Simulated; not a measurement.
The numbers below are computed, except where a source is named.
All-electron atom: the praseodymium ion Pr+ in [Xe] 4f3 6s1.

Level of theory: non-relativistic Kohn-Sham, PBE, spin-unpolarised, spherical densities, point nucleus; relativity is left out, which matters for an element this heavy (a radial shooting solver on a logarithmic mesh with Libxc functionals).

Energy parts (eV):
part                      energy
total                 -242818.91
kinetic                242740.54
electron-nucleus      -575023.25
Hartree                 95132.09
exchange-correlation    -5668.29

Orbitals (lengths in bohr, moments of r in powers of bohr; r(max) is where P^2 peaks; r(90%) holds 90 % of the orbital's charge):
1s: occ. 2; eigenvalue (eV) -39699.61; r(max) 0.01705; <1/r> 58.46; <r> 0.02573; r(90%) 0.0457
2s: occ. 2; eigenvalue (eV) -6198.991; r(max) 0.09375; <1/r> 13.52; <r> 0.1101; r(90%) 0.169
2p: occ. 6; eigenvalue (eV) -5869.441; r(max) 0.07311; <1/r> 13.54; <r> 0.09351; r(90%) 0.151
3s: occ. 2; eigenvalue (eV) -1338.343; r(max) 0.2635; <1/r> 5.030; <r> 0.2874; r(90%) 0.420
3p: occ. 6; eigenvalue (eV) -1195.157; r(max) 0.2504; <1/r> 4.964; <r> 0.2772; r(90%) 0.414
3d: occ. 10; eigenvalue (eV) -928.5424; r(max) 0.2016; <1/r> 4.849; <r> 0.2482; r(90%) 0.387
4s: occ. 2; eigenvalue (eV) -267.1577; r(max) 0.6082; <1/r> 2.124; <r> 0.6542; r(90%) 0.939
4p: occ. 6; eigenvalue (eV) -213.3600; r(max) 0.6176; <1/r> 2.030; <r> 0.6737; r(90%) 0.979
4d: occ. 10; eigenvalue (eV) -118.8404; r(max) 0.6352; <1/r> 1.820; <r> 0.7257; r(90%) 1.09
5s: occ. 2; eigenvalue (eV) -40.9138; r(max) 1.426; <1/r> 0.8237; <r> 1.589; r(90%) 2.29
5p: occ. 6; eigenvalue (eV) -26.7976; r(max) 1.566; <1/r> 0.7232; <r> 1.795; r(90%) 2.62
4f: occ. 3; eigenvalue (eV) -9.7139; r(max) 0.6739; <1/r> 1.251; <r> 1.079; r(90%) 1.89
6s: occ. 1; eigenvalue (eV) -7.6857; r(max) 3.796; <1/r> 0.2931; <r> 4.273; r(90%) 6.16

The highest occupied level is 6s at -7.686 eV. The density falls to 0.001 e/bohr^3 at r = 4.67 bohr. For comparison, the ionisation energy in NIST's Atomic Spectra Database is 10.63 eV (semi-empirical). In exact Kohn-Sham theory the highest level is minus the ionisation energy, but local and semilocal functionals leave it too shallow, through self-interaction and a potential that decays too fast; potentials with the right tail come closer.

Beside tabulated values, note that spin-unpolarised runs miss the spin-polarisation part of the exchange energy of open shells.

The run behind this took 0.12 s of wall time on one thread (processor not recorded).
